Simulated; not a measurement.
Four-centre ligand exchange

Start structure (C2H7BClF, singlet), relaxed at PBE0-D4/def2-TZVP:

```json
{"atom": "B1", "x (Å)": "0.4129", "y (Å)": "-0.0685", "z (Å)": "0.1078"}
{"atom": "Cl2", "x (Å)": "1.1320", "y (Å)": "0.6324", "z (Å)": "-1.3738"}
{"atom": "C3", "x (Å)": "1.3981", "y (Å)": "-0.4840", "z (Å)": "1.2345"}
{"atom": "C4", "x (Å)": "-1.1304", "y (Å)": "-0.2169", "z (Å)": "0.1677"}
{"atom": "H5", "x (Å)": "-0.6598", "y (Å)": "1.2280", "z (Å)": "-2.4633"}
{"atom": "F6", "x (Å)": "-1.4932", "y (Å)": "1.4625", "z (Å)": "-2.8080"}
{"atom": "H7", "x (Å)": "1.0090", "y (Å)": "-1.3068", "z (Å)": "1.8391"}
{"atom": "H8", "x (Å)": "1.4866", "y (Å)": "0.3768", "z (Å)": "1.9131"}
{"atom": "H9", "x (Å)": "2.4055", "y (Å)": "-0.7192", "z (Å)": "0.8897"}
{"atom": "H10", "x (Å)": "-1.5011", "y (Å)": "-0.2937", "z (Å)": "1.1921"}
{"atom": "H11", "x (Å)": "-1.3794", "y (Å)": "-1.1667", "z (Å)": "-0.3276"}
{"atom": "H12", "x (Å)": "-1.6802", "y (Å)": "0.5562", "z (Å)": "-0.3713"}
```

The step: C₂H₆BCl ([CH3][B]([CH3])[Cl]) + HF → C₂H₆BF ([CH3][B]([CH3])[F]) + HCl; bonds formed: B1–F6, Cl2–H5; bonds broken: B1–Cl2, H5–F6. Program: an electronic-structure code. Basis: def2-TZVPP and def2-QZVPP. Cores are frozen in the correlated methods. Extrapolation: Hartree–Fock as exp(−7.88 √X), correlation as X^−2.97. Energies below are by CCSD(T) at an estimated basis limit (MP2 extrapolated from triple and quadruple zeta, plus CCSD(T) − MP2 in triple zeta).

(1) What are the electronic barrier and the energy of the step, from the start structure to the end structure? (An estimate is asked for; the value comes from the calculation.)

T1 diagnostic: at most 0.011. The end structure is not quite a true minimum (one mode of 28i cm⁻¹).

## Answers

(1) The calculation gives: Barrier 17.20 kcal/mol; step energy -9.99 kcal/mol (downhill); reverse barrier, their difference, 27.18 kcal/mol. Barrier and step energy count from the start structure, the reverse barrier from the end structure.

The saddle point: One imaginary mode of 741i cm⁻¹.
```tsv
pair	start (Å)	saddle (Å)	end (Å)
B1–F6	3.81	1.58	1.35
Cl2–H5	2.18	1.55	1.29
B1–Cl2	1.79	2.11	4.10
H5–F6	0.93	1.15	1.98
```

Zero-point energy (harmonic, PBE0-D4): ZPE is 56.30 kcal/mol at the start and 54.80 kcal/mol at the saddle, so the barrier goes from 17.20 to 15.69 kcal/mol.

Labels in which every atom is bracketed show which atoms are joined, not bond orders.

For scale, one of the runs: CCSD(T)/def2-TZVPP, 264 basis functions, launched by `dft run in.yaml --threads 8 --pin off --events-out ev --progress --plain --max-ram 19148MiB`. Hardware: 8 CPU threads of an Arm Neoverse V1, shared host. Wall time 2.4 min; peak host memory 6.7 GiB.
